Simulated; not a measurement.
All-electron atom: the einsteinium ion Es2+ in [Rn] 5f(up 5.875, down 5.125) (fractional occupations, a model configuration).

All-electron calculation, scalar-relativistic Kohn-Sham, r2SCAN, spin-polarised, spherical densities, finite nucleus; meta-GGA in the generalised Kohn-Sham scheme; Fermi nuclear charge, rms radius 5.85 fm (estimated from 0.836 A^(1/3) + 0.57 fm). Program: a radial shooting solver on a logarithmic mesh with Libxc functionals.

Energy parts (eV):
total: -919686.56
kinetic: 1117704.78
electron-nucleus: -2360151.62
Hartree: 337452.48
exchange-correlation: -14692.20

Orbitals (lengths in bohr, moments of r in powers of bohr):
| orbital | occ. | eigenvalue (eV) | <1/r> |
|---|---|---|---|
| 1s up | 1 | -139150.6 | 140.8 |
| 1s down | 1 | -139150.6 | 140.8 |
| 2s up | 1 | -26829.10 | 33.28 |
| 2s down | 1 | -26829.10 | 33.28 |
| 2p up | 3 | -21666.07 | 26.56 |
| 2p down | 3 | -21666.07 | 26.56 |
| 3s up | 1 | -6956.274 | 12.18 |
| 3s down | 1 | -6956.126 | 12.18 |
| 3p up | 3 | -5542.946 | 10.32 |
| 3p down | 3 | -5542.789 | 10.32 |
| 3d up | 5 | -4449.157 | 9.472 |
| 3d down | 5 | -4449.036 | 9.472 |
| 4s up | 1 | -1864.536 | 5.331 |
| 4s down | 1 | -1864.470 | 5.331 |
| 4p up | 3 | -1402.995 | 4.600 |
| 4p down | 3 | -1402.957 | 4.600 |
| 4d up | 5 | -984.1726 | 4.147 |
| 4d down | 5 | -984.1217 | 4.147 |
| 4f up | 7 | -558.6046 | 3.804 |
| 4f down | 7 | -558.4863 | 3.804 |
| 5s up | 1 | -438.1051 | 2.446 |
| 5s down | 1 | -437.7123 | 2.448 |
| 5p up | 3 | -291.5861 | 2.087 |
| 5p down | 3 | -291.0416 | 2.088 |
| 5d up | 5 | -148.7751 | 1.754 |
| 5d down | 5 | -148.1316 | 1.755 |
| 5f up | 5.875 | -19.1845 | 1.183 |
| 5f down | 5.125 | -18.6050 | 1.179 |
| 6s up | 1 | -73.9839 | 1.036 |
| 6s down | 1 | -73.5032 | 1.033 |
| 6p up | 3 | -39.9487 | 0.7993 |
| 6p down | 3 | -39.6494 | 0.7965 |

The highest occupied level is 5f down at -18.605 eV. The density falls to 0.001 e/bohr^3 at r = 3.51 bohr.

The calculation behind this needed 0.31 s of wall time on one thread (processor not recorded).
